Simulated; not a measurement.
The numbers below are computed, except where a source is named.
Species: Cf66+. Configuration: [Ar] 3d10 4s2 4p2.

Level of theory: Dirac Kohn-Sham, exchange-only B88, spin-unpolarised, spherical densities, finite nucleus; open shells fill j = l - 1/2 first; Fermi nuclear charge, rms radius 5.84 fm (estimated from 0.836 A^(1/3) + 0.57 fm) (a radial shooting solver on a logarithmic mesh with Libxc functionals).

Energy parts (eV):
| part | energy |
|---|---|
| total | -794855.53 |
| kinetic | 1035293.15 |
| electron-nucleus | -1943513.75 |
| Hartree | 123432.76 |
| exchange | -10067.70 |

Orbitals (lengths in bohr, moments of r in powers of bohr; r(90%) holds 90 % of the orbital's charge):
| orbital | occ. | eigenvalue (eV) | <1/r> | r(90%) | <r^4> | small-component weight |
|---|---|---|---|---|---|---|
| 1s1/2 | 2 | -139372.6 | 137.8 | 0.0231 | 1.391e-07 | 1.48e-01 |
| 2s1/2 | 2 | -30057.27 | 35.44 | 0.0812 | 0.00001808 | 3.54e-02 |
| 2p1/2 | 2 | -29244.63 | 35.47 | 0.0699 | 0.00001008 | 3.56e-02 |
| 2p3/2 | 4 | -23956.77 | 24.58 | 0.0845 | 0.00002125 | 2.93e-02 |
| 3s1/2 | 2 | -10646.19 | 13.04 | 0.194 | 0.0005983 | 1.27e-02 |
| 3p1/2 | 2 | -10281.60 | 12.95 | 0.186 | 0.0004954 | 1.26e-02 |
| 3p3/2 | 4 | -8991.813 | 10.07 | 0.211 | 0.0008259 | 1.09e-02 |
| 3d3/2 | 4 | -8437.452 | 9.940 | 0.187 | 0.0005003 | 1.07e-02 |
| 3d5/2 | 6 | -8181.083 | 9.399 | 0.194 | 0.0005759 | 1.03e-02 |
| 4s1/2 | 2 | -5235.643 | 6.283 | 0.370 | 0.008179 | 5.86e-03 |
| 4p1/2 | 2 | -5073.097 | 6.211 | 0.366 | 0.007742 | 5.79e-03 |
| 4p3/2 | 0 | -4619.805 | 5.191 | 0.401 | 0.01122 | 5.21e-03 |

The highest occupied level is 4p1/2 at -5073.1 eV. The density falls to 0.001 e/bohr^3 at r = 0.68 bohr. Summed over all electrons, <r^2> = 0.6723 bohr^2, which gives a Langevin (diamagnetic) susceptibility term of -0.532 x 10^-6 cm^3/mol. The electron density at the nucleus is 1.03e+07 e/bohr^3. For comparison, the ionisation energy in NIST's Atomic Spectra Database is 5100 eV (theoretical). In exact Kohn-Sham theory the highest level is minus the ionisation energy, but local and semilocal functionals leave it too shallow, through self-interaction and a potential that decays too fast; potentials with the right tail come closer.

Beside tabulated values, note that spin-unpolarised runs miss the spin-polarisation part of the exchange energy of open shells.

Run time: the calculation behind this needed 0.08 s of wall time on one thread (processor not recorded).
